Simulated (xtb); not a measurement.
Cl2Mg, charge +1, doublet, at a GFN2-xTB geometry (such geometries of metal compounds can be far from the true shape) (a state made from the parent by changing its charge; the spin is typed, not shown lowest), atoms displaced at random by about 0.06 Å a coordinate; GFN2-xTB (xtb 6.7.1).

A correct input:

The xtb input:
```
$ xtb mol.xyz --gfn 2 --chrg 1 --uhf 1 --opt --json

# file mol.xyz
3

Mg     0.03073754     0.06587789     0.06198461
Cl    -0.01026831    -0.03106404    -2.19972798
Cl     0.01047706     0.10888463     2.14022118
```

It converges to -9.19713 Eh.

Edit:
```diff
-$ xtb mol.xyz --gfn 2 --chrg 1 --uhf 1 --opt --json
+$ xtb mol.xyz --gfn 3 --chrg 1 --uhf 1 --opt --json
```

### Question
What happens when this is run?

### Answer
--gfn 3 names no method. The program accepts it and gives the same energy as the correct input, -9.19713 Eh, so here the slip does no harm.

Edit:
```diff
-$ xtb mol.xyz --gfn 2 --chrg 1 --uhf 1 --opt --json
+$ xtb mol.xyz --gfn 2 --chrg 1 --uhf 1 --opt --gnf2 --json
```

### Question
Predict the outcome of the edited job.

### Answer
An option is misspelt. The program ignores the option; the run is otherwise unchanged.

Edit:
```diff
-$ xtb mol.xyz --gfn 2 --chrg 1 --uhf 1 --opt --json
+$ xtb mol.xyz --gfn 2 --chrg 1 --uhf 1 --opt --iterations 3 --json
```

### Question
What happens when this is run?

### Answer
--iterations 3 is too few SCF cycles. The run doesn't converge: `-1- scf: Self consistent charge iterator did not converge`.
